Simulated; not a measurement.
The same redistribution along the group C, Si, Ge, Sn.

Isolated molecules relaxed with PBE0-D4/def2-TZVP; ΔE leaves out vibrations. CCSD(T)/CBS is the MP2 limit (def2-TZVPP, def2-QZVPP) plus CCSD(T) − MP2 in def2-TZVPP, frozen cores. This one scheme is used for every species. Functionals use def2-TZVPP. Elements past krypton have def2 core potentials. For Ge, Sn, Y outer-core shells are correlated without core-valence functions, which leaves a few kJ/mol of doubt a bond. Scalar relativity is left out up to krypton. Each species was taken in one conformer, which may not be the lowest.

```
                                                                                         reaction  B2PLYP (kJ/mol)  r2SCAN-D4 (kJ/mol)  CCSD(T)/CBS(def2) (kJ/mol)
                             `OC(O)(O)O` + `[F][Y]([Cl])[Cl]` → `OC(O)(O)Cl` + `[OH][Y]([F])[Cl]`               75                  73                          80
                       `O[Si](O)(O)O` + `[F][Y]([Cl])[Cl]` → `O[Si](O)(O)Cl` + `[OH][Y]([F])[Cl]`               61                  61                          63
`[OH][Ge]([OH])([OH])[OH]` + `[F][Y]([Cl])[Cl]` → `[OH][Ge]([OH])([OH])[Cl]` + `[OH][Y]([F])[Cl]`               19                  20                          24
`[OH][Sn]([OH])([OH])[OH]` + `[F][Y]([Cl])[Cl]` → `[OH][Sn]([OH])([OH])[Cl]` + `[OH][Y]([F])[Cl]`              -14                 -12                         -10
```

Largest T1 diagnostic: 0.015, for `[OH][Sn]([OH])([OH])[OH]`.

Wall-clock times of runs on species here (4 to 9 atoms): PBE0-D4/def2-TZVPP single point (10 runs), 1.4 to 5 s each on 2 to 4 threads; CCSD(T)/def2-TZVPP single point (10 runs), 2.8 s to 3.1 min each on 2 to 4 threads, plus one NVIDIA H100 GPU for 2 of the runs. They ran on various AMD EPYC and Arm Neoverse processors (where recorded). Some hosts and some GPUs were shared with other jobs. The program was a development build.
